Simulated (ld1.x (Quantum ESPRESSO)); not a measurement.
**Os: TM pseudisation with BP86, scalar-relativistic reference atom.**

- Element: Os (Z = 76)
- Generator: ld1.x (Quantum ESPRESSO) 7.5
- Type: norm-conserving Troullier–Martins (Kleinman–Bylander form)
- Functional: BP86
- Relativity: scalar-relativistic
- Frozen core: [Xe] 4f14
- Valence charge: 8
- Reference configuration: 5d6 6s1 6p1
- Partial waves: 6s (bound): rc 2.55 bohr; 6p (bound): rc 3.30 bohr; 5d (bound): rc 0.55 bohr
- Local potential: the d channel
- Core correction: a·sin(br)/r model core, default radius (core density twice the valence density)

All-electron outer shells of the reference configuration (BP86, scalar-relativistic, ld1.x):

```tsv
shell	level (eV)	outermost node (bohr)	outermost maximum (bohr)
4f	-53.92	–	0.40
5p	-52.78	0.55	1.03
5d	-8.04	0.60	1.36
6s	-7.53	1.20	2.45
6p	-2.27	1.43	3.43
```

Q: Does this generation succeed?

A: No. ld1.x (Quantum ESPRESSO) 7.5 stopped with "run_pseudo: Errors in PS-KS equation": the pseudo-atom solver did not find the valence states with the expected number of nodes, which is the usual sign of a ghost state. The 5d radius of 0.55 bohr lies inside the outermost node of the all-electron wave at 0.60 bohr. Before that it printed "Warning: n=3, l=2 expected 0 nodes, found 1".

Run time: the run behind this lasted 0.39 s of wall time on one thread (processor not recorded).
